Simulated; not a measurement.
Reaction (redistribution): `B[O][AlH][OH]` + `BCN[SiH3]` → `[OH][AlH][CH2]N[SiH3]` + `BOB`

Gas-phase electronic energies from the program, PBE0-D4/def2-TZVP geometries. CBS: MP2 limit from def2 TZ/QZ plus the TZ coupled-cluster correction, frozen cores. This one scheme is used for every species. Functionals use def2-TZVPP. B3LYP here is the variant with VWN-RPA as its local correlation; programs differ in this. Each species was taken in one conformer, which may not be the lowest.

Task: Is it downhill or uphill in electronic energy at CCSD(T)/CBS, and by how much? (An estimate is asked.)

Result: the program gave: Uphill: ΔE = +43.4 kJ/mol.

Task: What do these levels give: ωB97M-V, B2PLYP, PBE, B3LYP, HF/def2-QZVPP, CCSD/CBS(def2)? (An estimate is asked.)

Result: Computed: ωB97M-V 43.0, B2PLYP 51.5, PBE 43.3, B3LYP 55.1, HF/def2-QZVPP 63.0, CCSD/CBS(def2) 47.6 kJ/mol.

Largest T1 diagnostic among the species: 0.014.

The D4 term adds −6.4 kJ/mol with B3LYP and −3.5 kJ/mol with PBE0; it sums over pairs of atoms, weighted by their polarisabilities, and B3LYP, whose exchange is more repulsive, gets the larger term. In def2-TZVPP, CCSD(T) changes the Hartree–Fock value by −19.2 kJ/mol (the triples alone add −4.2 kJ/mol) and MP2 changes it by −17.5 kJ/mol.

Wall-clock times of runs on species here (7 to 13 atoms): PBE0-D4/def2-TZVPP single point (4 runs), 2.4 to 5.5 s each; PBE0-D4/def2-TZVP vibrational analysis (3 runs), 24 s to 2.4 min each. They ran on 2 to 4 threads of various Arm Neoverse and Intel Xeon processors. The hosts were shared with other jobs. The program was a development build.
